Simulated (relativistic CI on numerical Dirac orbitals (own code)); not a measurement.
Radial Dirac CI calculation of Ce15+: levels, rates and radial parameters.

Command:

```sh
python run_levels.py task.json out
```

Input:

```
atom Ce  Z=58  charge=15  electrons=43
nucleus A=140  rms_radius_fm=4.8771
hamiltonian dirac-coulomb  breit=on  qed=on  c_scale=1
orbitals kli  potential=per-configuration
slater_scale 1
correlation none
mixing on
configurations
  [Kr] 4d7
  [Ar] 3d10 4s2 4p5 4d8
  [Kr] 4d6 4f
  [Ar] 3d10 4s2 4p4 4d9
  [Kr] 4d5 4f2
  [Ar] 3d10 4s 4p6 4d8
  [Kr] 4d6 5s
  [Kr] 4d6 5p
  [Ar] 3d10 4p6 4d9
  [Ar] 3d10 4s 4p6 4d7 4f
  [Kr] 4d5 4f 5s
  [Kr] 4d5 5s2
  [Kr] 4d6 5d
  [Kr] 4d5 5s 5p
  [Ar] 3d10 4s 4p5 4d9
  [Ar] 3d10 4s2 4p5 4d7 5s
  [Kr] 4d6 5f
  [Kr] 4d6 6s
  [Kr] 4d6 6p
  [Kr] 4d6 7s
end
```

Hardware: one thread of Neoverse-V1, on a shared host. Rates were computed among at most 200 levels.

How large is the problem, and how long does it take?

5870 determinants at the lowest M give 5870 levels; 166 SCF iterations in all; about 9.4 s of CPU and 0.22 GiB at the peak.
